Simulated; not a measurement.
Gas-phase electronic energies from the program, PBE0-D4/def2-TZVP geometries. CCSD(T)/CBS adds triple-zeta CCSD(T) − MP2 to the extrapolated MP2 energy (def2 sets, frozen cores). This one scheme is used for every species. DFT in def2-TZVPP. B3LYP here is the variant with VWN-RPA as its local correlation; programs differ in this. HSE06 is defined as in plane-wave codes. Scalar relativity is left out up to krypton. One conformer a species, not always the lowest.

`FB(Cl)O[SiH3]` + `[OH][Zn][CH2]Cl` → `OB(Cl)O[SiH3]` + `[F][Zn][CH2]Cl`  (redistribution)

`FB(Cl)O[SiH3]`:

Cartesian coordinates in Å:
```
F 0.518 1.633 1.274
B -0.566 1.269 0.605
Cl -1.980 2.302 0.716
O -0.595 0.158 -0.133
Si 0.445 -1.076 -0.526
H -0.157 -2.335 -0.034
H 0.563 -1.098 -2.001
H 1.771 -0.854 0.099
```

`[OH][Zn][CH2]Cl`:

Cartesian coordinates in Å:
```
O 2.254 0.644 0.924
Zn 0.711 0.076 0.261
C -0.933 -0.615 -0.483
Cl -2.096 0.749 -0.619
H 2.277 1.543 1.255
H -0.810 -1.027 -1.484
H -1.403 -1.370 0.145
```

`OB(Cl)O[SiH3]`:

Cartesian coordinates in Å:
```
O 0.562 -0.390 1.597
B -0.212 0.588 1.066
Cl -0.895 1.851 2.110
O -0.474 0.618 -0.251
Si -0.009 -0.381 -1.491
H 0.683 -0.315 2.546
H -0.607 0.182 -2.722
H -0.518 -1.753 -1.254
H 1.470 -0.399 -1.601
```

`[F][Zn][CH2]Cl`:

```xyz
6

F    -0.653    0.094    2.903
Zn   -0.194    0.006    1.218
C     0.286   -0.081   -0.645
Cl   -1.072    0.559   -1.623
H     0.471   -1.101   -0.978
H     1.162    0.523   -0.875
```

```csv
level,ΔE (kJ/mol),difference from CCSD(T)/CBS
LDA (SPW92),-27.2,3.2
r2SCAN-D4,-29.7,0.7
CAM-B3LYP-D4,-30.2,0.2
BLYP,-27.9,2.5
PBE0,-30.5,-0.1
B3LYP,-29.0,1.4
r2SCAN0,-30.5,-0.1
HSE06,-30.5,-0.1
MP2/def2-TZVPP,-25.1,5.3
HF/def2-QZVPP,-35.7,-5.3
CCSD(T)/CBS,-30.4,0
```

Largest T1 diagnostic among the species: 0.015.

Leaving LDA and LC-ωPBE aside and taking each functional with its dispersion term where it has one, the values, not all of them listed here, spread over 4.7 kJ/mol, from revPBE-D4 to B2PLYP. From BLYP to BHLYP (50 % exact exchange), in def2-TZVPP and without D4, ΔE moves by −3.1 kJ/mol.

Wall times of runs on species here (6 to 9 atoms): revPBE-D4/def2-TZVPP single point (4 runs), 1.4 to 3.6 s each on 2 to 4 threads; CAM-B3LYP-D4/def2-TZVPP single point (4 runs), 2.1 to 6 s each on 2 to 4 threads; MP2/def2-QZVPP single point, 11 s on 4 threads; PBE0-D4/def2-TZVP vibrational analysis (4 runs), 62 s to 3.7 min each on 2 to 4 threads. They ran on various Arm Neoverse and Intel Xeon processors (where recorded). Some hosts were shared with other jobs. The program was a development build.
